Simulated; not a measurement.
Values are calculated unless marked as measured or tabulated.
Ionisation of the thorium ion Th+, [Rn] 6d1 7s2, to [Rn] 5f1 6d1 as the strength of local exchange is varied. Level of theory: scalar-relativistic Kohn-Sham, Slater X-alpha exchange (alpha = 2/3 is LDA exchange), no correlation, spin-unpolarised, spherical densities, finite nucleus; Fermi nuclear charge, rms radius 5.7848 fm (a radial shooting solver on a logarithmic mesh with Libxc functionals).

| alpha | E(Th+) (hartree) | exchange (hartree) | IE (eV) | -e of the level emptied (eV) | <r> of it (bohr) |
|---|---|---|---|---|---|
| 0.662 | -26407.4434 | -427.2206 | 11.834 | 9.279 (7s) | 3.760 |
| 0.667 | -26410.6948 | -430.4994 | 11.804 | 9.311 (7s) | 3.756 |
| 0.688 | -26424.3547 | -444.2790 | 11.677 | 9.446 (7s) | 3.739 |
| 0.74 | -26458.2093 | -478.4591 | 11.350 | 9.784 (7s) | 3.697 |
| 0.807 | -26501.8924 | -522.6231 | 10.901 | 10.229 (7s) | 3.644 |
| 0.818 | -26509.0711 | -529.8873 | 10.825 | 10.303 (7s) | 3.636 |
| 0.852 | -26531.2716 | -552.3641 | 10.583 | 10.534 (7s) | 3.610 |
| 1.028 | -26646.4834 | -669.2907 | 9.221 | 11.764 (7s) | 3.482 |

NIST Atomic Spectra Database: 12.1 +/- 0.2 eV (measured). The central value is not met in this range of alpha. Spin polarisation and multiplet splitting are left out, so open shells lie too high by an amount that depends on their filling. Spin-orbit splitting is averaged out at the scalar-relativistic level.

Beside tabulated values, note that spin-unpolarised runs miss the spin-polarisation part of the exchange energy of open shells, and scalar-relativistic runs lack spin-orbit coupling.

Time and hardware: 16 timed runs behind this took 0.17 to 0.2 s of wall time each (median 0.18 s), on one thread (processor not recorded).
